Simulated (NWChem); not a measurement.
AlH₅S; SMILES of its parts S.[AlH3]

```xyz
7

Al     0.0273    -1.3916     0.0123
H      1.5402    -1.6246     0.4631
H     -1.1402    -1.4963     1.0951
H     -0.3453    -1.5739    -1.5308
S      0.1600     1.2099     0.0480
H      0.9222     1.4140    -1.0470
H     -0.9887     1.5047    -0.5964
```
Atoms are numbered in this order, from 1.

Results from NWChem. Coordinates come from a B3LYP/6-31G* (spherical d) optimisation. GIAO values for the isolated, static molecule; σ is the absolute isotropic shielding, δ = σ(reference) − σ with the isolated reference molecule computed at the same levels (1H: tetramethylsilane).

Q: Estimate the computed values for KT2/pcSseg-1. Quantities: σ Al1 (ppm); δ H2 (rotor mean) (ppm); σ S5 (ppm); δ H6 (ppm).

A: 
| Property | Result |
|---|---|
| σ Al1 (ppm) | 412.3 |
| δ H2 (rotor mean) (ppm) | 4.55 |
| σ S5 (ppm) | 677.9 |
| δ H6 (ppm) | 2.27 |
